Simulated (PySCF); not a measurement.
From one molecule to another.

First species: trans-Ru(CN)2(CO)4, C₆N₂O₄Ru (singlet state).
Bonds: Ru1–C2, Ru1–C4, Ru1–C6, Ru1–C8, Ru1–C10, Ru1–C12, C2–N3, C4–N5, C6–O7, C8–O9, C10–O11, C12–O13.

Second species: C₅H₃BF₂O₂S.
Cartesian coordinates in Å at the PBE0-D3(BJ)/def2-SVP level; atoms count from 1:
```
atom  x, y, z in Å
O1    -2.2252    2.2602    0.7278
C2    -2.8682    1.2789    0.5152
O3    -2.3606    0.0794    0.1783
C4    -1.0234   -0.1169    0.0389
C5    -0.5139   -1.3379   -0.3414
C6     0.8927   -1.3012   -0.4251
C7     1.4331   -0.0693   -0.1067
B8     2.9163    0.3111   -0.0915
F9     3.3269    1.5149    0.2673
F10    3.8408   -0.5670   -0.4426
S11    0.1978    1.0746    0.3008
H12   -3.9705    1.1961    0.5596
H13   -1.1468   -2.2004   -0.5473
H14    1.5103   -2.1541   -0.7109
```

Levels: CAM-B3LYP/def2-SVPD for dipole moment, HOMO energy, LUMO energy, HOMO–LUMO gap and static isotropic polarisability; TDDFT CAM-B3LYP/def2-SVPD for lowest singlet excitation; TDA CAM-B3LYP/def2-SVPD for lowest triplet excitation (Tamm–Dancoff); PBE0-D3(BJ)/def2-SVP for rotational constant A and rotational constant C. Geometries: PBE0-D3(BJ)/def2-SVP. All species are isolated and taken at one optimised geometry (atoms past krypton carry core potentials, spin–orbit coupling is left out). Electronic properties by PySCF.

The conformers computed, where there is a choice (atom-mapped SMILES and torsion angles):
- `[O:1]=[CH:2][O:3][c:4]1[cH:5][cH:6][c:7]([B:8]([F:9])[F:10])[s:11]1`: O1–C2–O3–C4 0°, C2–O3–C4–C5 -178°, C6–C7–B8–F9 -178°

Values for the first species:

```
Dipole moment                            : 0.00 D
HOMO energy                              : -9.96 eV
LUMO energy                              : -1.71 eV
HOMO–LUMO gap                            : 8.25 eV
Lowest singlet excitation                : 5.02 eV
Lowest triplet excitation (Tamm–Dancoff) : 4.96 eV
Static isotropic polarisability          : 116.9 au
Rotational constant A                    : 0.641 GHz
Rotational constant C                    : 0.636 GHz
```

(1) Estimate the same properties for the second species, and the change in each.

Results:

(1) 
```csv
property,first,second,second less first
dipole moment,0.00 D,3.92 D,+3.92 D
HOMO energy,-9.96 eV,-8.45 eV,+1.51 eV
LUMO energy,-1.71 eV,-0.79 eV,+0.92 eV
HOMO–LUMO gap,8.25 eV,7.66 eV,-0.59 eV
lowest singlet excitation,5.02 eV,4.90 eV,-0.12 eV
lowest triplet excitation (Tamm–Dancoff),4.96 eV,3.28 eV,-1.68 eV
static isotropic polarisability,116.9 au,96.7 au,-20.2 au
rotational constant A,0.641 GHz,2.357 GHz,+1.716 GHz
rotational constant C,0.636 GHz,0.448 GHz,-0.188 GHz
```

On the first: The vertical singlet–triplet gap S1 − T1 is 0.06 eV (TDDFT singlet less Tamm–Dancoff triplet). Point group D4h forbids a permanent dipole, so the rigid molecule has no electric-dipole pure rotational spectrum. Atoms past krypton carry effective core potentials; spin–orbit coupling is left out.

On the second: The dipole equals about 13.1 × 10⁻³⁰ C·m (1 D = 3.33564 × 10⁻³⁰ C·m). S1 lies 2.76 eV below the HOMO–LUMO gap; its leading configuration is HOMO→LUMO, weight 0.95.

Wall times with 13 to 14 atoms in the input: PBE0-D3(BJ)/def2-SVP geometry optimisation (2 runs), 4.2 to 5 min each; TDDFT CAM-B3LYP/def2-SVPD (2 runs), 2.7 to 9.7 min each. They ran on one thread of Arm Neoverse N1 or Arm Neoverse V2. The times give a sense of scale, and aren't a controlled comparison. The hosts were shared with other jobs, which can slow a run.
